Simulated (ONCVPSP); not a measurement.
**Co ONCV: all-electron and pseudo phase curves**

```json
{
  "Element": "Co (Z = 27)",
  "Generator": "ONCVPSP 4.0.1",
  "Type": "optimised norm-conserving Vanderbilt (ONCV)",
  "Functional": "PBE",
  "Relativity": "scalar-relativistic",
  "Frozen core": "[Ne]",
  "Valence charge": "17",
  "Reference configuration": "3s2 3p6 3d7 4s1 (charge +1)",
  "Partial waves": "3s+4s: rc 1.18 bohr, ncon 4, nbas 9, qcut 10 1/bohr, 2 projectors; 3p: rc 1.24 bohr, ncon 5, nbas 8, qcut 12.7 1/bohr, 2 projectors, debl 3.1 Ha; 3d: rc 1.80 bohr, ncon 4, nbas 9, qcut 7.4 1/bohr, 1 projector",
  "Local potential": "polynomial inside 0.88 bohr (lpopt 5, dvloc0 0 Ha)",
  "Core correction": "polynomial model core, fcfact 0.7"
}
```

The phase is arctan(r·R′/R) of the radial function R(r), unwrapped; energies in Ha, scanned from -6 to 5 Ha. A pole is an energy at which the radial function vanishes at the test radius. The pseudo phase is shifted by a multiple of π to meet the all-electron one at the reference energy, and phase errors are pseudo minus all-electron; the curves can meet again beyond the range given. Levels narrower than the energy grid can be missing from the lists of poles.

```
channel  radius (bohr)  reference energy (Ha)  poles, all-electron  poles, pseudo  unbroken range about the reference energy with phases within 0.05 rad  phase error 1 Ha above the reference energy (rad)
      s           1.20                  -0.47                -3.02          -3.02                                                        the whole range                                             -0.000
      p           1.26                  -2.74                -1.79          -1.79                                                        the whole range                                             -0.000
      d           1.82                  -0.62          -0.37, 4.45          -0.36                                                              below 0.1                                             +0.085
```

Phases in the d channel:

```tsv
E (Ha)	all-electron	pseudo
-5.96	1.378	1.378
-5.40	1.366	1.366
-4.84	1.351	1.351
-4.28	1.333	1.333
-3.72	1.310	1.310
-3.16	1.278	1.280
-2.60	1.232	1.235
-2.04	1.154	1.161
-1.48	0.977	0.991
-0.92	-0.015	0.018
-0.36	-1.577	-1.568
0.20	-1.922	-1.866
0.76	-2.341	-2.126
1.32	-3.335	-2.611
1.88	-4.130	-3.487
2.44	-4.413	-4.082
3.00	-4.545	-4.338
3.56	-4.624	-4.467
4.12	-4.683	-4.545
4.68	-4.732	-4.599
```

Cost: the ONCVPSP run behind this needed 3.1 s of wall time on one thread (processor not recorded).
